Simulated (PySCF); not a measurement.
A survey of ¹⁵N NMR shifts

- GIAO PBE0/pcSseg-1 shieldings
- geometry from GFN2-xTB
- run in PySCF 2.14.0 with density-fitted response routines
- rapidly exchanging positions averaged, no solvent, a single conformation, no relativistic terms

Shieldings were converted by a linear fit to measured shifts: ¹⁵N (scatter 6.3 ppm rms vs CH3NO2, solution or neat liquid). Occasional misses reach two or three times the rms, and more in compound classes unlike the fitted ones.

(1) Give the ¹⁵N shifts of `C/C=N\N(C)CC`, `NN1CCCCC1`, `C[C@H]1CCN(C)N1`.

(2) Match the shifts -31.6, -67.1, -344.4, -371.9 ppm to `c1ccc(-c2ccncc2)cc1`, `C[SiH2][Si@@]1([SiH3])CN[SiH2]S1`, `C[Si](C)(C)c1ccpcn1`, `C[SiH2]S[Si@@H]1NC[Si@@H]1[SiH3]`.

## Answers

(1) 
| compound | environment | δ (ppm) |
| --- | --- | --- |
| [CH3:1]/[CH:2]=[N:3]\[N:4]([CH3:5])[CH2:6][CH3:7] | N3: imine nitrogen | -40.1 |
| [CH3:1]/[CH:2]=[N:3]\[N:4]([CH3:5])[CH2:6][CH3:7] | N4: nitrogen bonded to O or N | -274.4 |
| [NH2:1][N:2]1[CH2:3][CH2:4][CH2:5][CH2:6][CH2:7]1 | N1: nitrogen bonded to O or N | -289.5 |
| [NH2:1][N:2]1[CH2:3][CH2:4][CH2:5][CH2:6][CH2:7]1 | N2: nitrogen bonded to O or N | -303.9 |
| [CH3:1][C@H:2]1[CH2:3][CH2:4][N:5]([CH3:6])[NH:7]1 | N7: nitrogen bonded to O or N | -267.4 |
| [CH3:1][C@H:2]1[CH2:3][CH2:4][N:5]([CH3:6])[NH:7]1 | N5: nitrogen bonded to O or N | -290.2 |

(2) -31.6: C[Si](C)(C)c1ccpcn1 (pyridine-type ring nitrogen); -67.1: c1ccc(-c2ccncc2)cc1 (pyridine-type ring nitrogen); -344.4: C[SiH2]S[Si@@H]1NC[Si@@H]1[SiH3] (nitrogen bonded to C, Si, H, in a 4-membered ring); -371.9: C[SiH2][Si@@]1([SiH3])CN[SiH2]S1 (nitrogen bonded to C, Si, H, in a 5-membered ring).

Cost: 7 timed runs behind this (PBE0/pcSseg-1 NMR shielding; inputs of 19 to 22 atoms) took 19 s to 2 min of wall time each (median 87 s), on one thread of various Arm Neoverse and Intel Xeon processors (where recorded). Some hosts were shared with other jobs, which can slow a run.
